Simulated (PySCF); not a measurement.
Choosing a molecule for a target property.

All species are isolated and taken at one optimised geometry, non-relativistic unless stated. Electronic properties by PySCF.

Dipoles, sizes and rotational constants follow the conformer. The torsions of the flexible species, by atom-mapped SMILES:
- `[CH3:1]/[N:2]=[CH:3]/[C:4]1=[CH:5][CH:6]=[C:7]([Cl:8])[SiH2:9]1`: N2–C3–C4–C5 180°
- `[CH2:1]=[CH:2][c:3]1[cH:4][cH:5][cH:6][cH:7][c:8]1[CH2+:9]`: C1–C2–C3–C4 -23°
- `[CH3:1][S:2][Si@H:3]([PH2:4])[S:5][SiH3:6]`: C1–S2–Si3–P4 167°, S2–Si3–S5–Si6 150°, H–P4–Si3–S2 -49°, H–P4–Si3–S2 44°
- `[CH3:1][O:2][CH2:3][CH2:4][O:5][C@H:6]1[CH:7]=[CH:8][CH2:9]1`: C1–O2–C3–C4 71°, O2–C3–C4–O5 163°, C3–C4–O5–C6 72°, C4–O5–C6–C7 168°

Task: Wanted: smallest rotational constant above 0.9 GHz (GFN2-xTB) and HOMO–LUMO gap below 4 eV (PBE0/pcSseg-1), at GFN2-xTB geometries. Which candidate meets both?
A. `C(CO[C@@H]1CC=C1)OC`
B. `C(#CC1C[CH+]C=CC=1)C`
C. `C=Cc1ccccc1[CH2+]`
D. `C1=C(/C=N/C)[SiH2]C(Cl)=C1`
E. `CS[Si@H](P)S[SiH3]`

Result: C. Computed values:
```
                   species  smallest rotational constant  HOMO–LUMO gap
C1=C(/C=N/C)[SiH2]C(Cl)=C1                     0.466 GHz        4.18 eV
        CS[Si@H](P)S[SiH3]                     0.583 GHz        6.47 eV
       C(CO[C@@H]1CC=C1)OC                     0.669 GHz        7.12 eV
      C(#CC1C[CH+]C=CC=1)C                     0.722 GHz        3.67 eV
         C=Cc1ccccc1[CH2+]                     0.990 GHz        3.14 eV
```

Cost: 5 timed runs behind this (PBE0/pcSseg-1 NMR shielding; inputs of 15 to 21 atoms) took 26 to 39 s of wall time each (median 34 s), on one thread of Arm Neoverse V2 (where recorded). Some hosts were shared with other jobs, which can slow a run.
